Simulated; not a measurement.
The numbers below are computed, except where a source is named.
Coulomb parameter of the 5f shell of neutral berkelium in the model configuration [Rn] 5f7 7s2 7p2, as a second difference U = [E(n + 0.25) + E(n - 0.25) - 2 E(n)] / (0.25)^2 with all orbitals relaxed. "Bare": the charge of the atom changes with n. "Screened": the 7p shell takes up the change at fixed total charge, which measures U(5f,5f) + U(7p,7p) - 2 U(5f,7p). Level of theory: scalar-relativistic Kohn-Sham, SCAN, spin-unpolarised, spherical densities, finite nucleus; meta-GGA in the generalised Kohn-Sham scheme; Fermi nuclear charge, rms radius 5.82 fm (estimated from 0.836 A^(1/3) + 0.57 fm) (a radial shooting solver on a logarithmic mesh with Libxc functionals).

| case | configuration | E - E(n) (eV) |
|---|---|---|
| start | [Rn] 5f7 7s2 7p2 | 0.000 |
| bare +0.25 | [Rn] 5f7.25 7s2 7p2 | -3.999 |
| bare -0.25 | [Rn] 5f6.75 7s2 7p2 | 4.761 |
| screened +0.25 | [Rn] 5f7.25 7s2 7p1.75 | -3.469 |
| screened -0.25 | [Rn] 5f6.75 7s2 7p2.25 | 3.867 |

U(bare) = 12.185 eV, U(screened by 7p) = 6.362 eV, against the Slater integral F0(5f,5f) = 21.955 eV with frozen orbitals. The step up makes a negative ion, whose loosely bound charge lowers the bare value.

Run times: 5 timed runs behind this needed 0.23 to 0.26 s of wall time each (median 0.24 s), on one thread (processor not recorded).
